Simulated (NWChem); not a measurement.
Molecule: GaAsH6O; SMILES of its parts [AsH3].[OH][GaH2]

```xyz
9

Ga    -0.3218     1.2772    -0.0937
H     -0.8737     1.4978     1.3634
H     -1.1505     1.3333    -1.4214
O      1.4617     1.4936    -0.3564
H      1.9456     1.6956     0.4501
As     0.1317    -1.4347    -0.0742
H      1.1743    -1.8979     0.9208
H      0.8792    -1.8745    -1.3124
H     -0.7592    -2.6588     0.0366
```
Atoms are numbered in this order, from 1.

Program: NWChem. Pople sets run with spherical d functions. STO-3G and 3-21G are far too small for this property and stand as cheap habits. Geometry: optimised at PBE0/def2-SVP. GIAO values for the isolated, static molecule; σ is the absolute isotropic shielding, δ = σ(reference) − σ with the isolated reference molecule computed at the same levels (1H: tetramethylsilane, 17O: water).

For level Hartree-Fock/STO-3G:

```
Property                  Value
-----------------------  ------
σ Ga1 (ppm)              1579.9
δ H2 (ppm)                 1.52
δ H3 (ppm)                 2.65
δ O4 (ppm)                -82.7
δ H5 (ppm)                -3.09
σ As6 (ppm)              2596.1
δ H7 (rotor mean) (ppm)    2.09
```

### Question
What are these values for level B3LYP/6-31G*?

### Answer
| Quantity | Result |
|---|---|
| σ Ga1 (ppm) | 1641.3 |
| δ H2 (ppm) | 5.67 |
| δ H3 (ppm) | 5.50 |
| δ O4 (ppm) | 45.2 |
| δ H5 (ppm) | 0.38 |
| σ As6 (ppm) | 1894.2 |
| δ H7 (rotor mean) (ppm) | 3.18 |
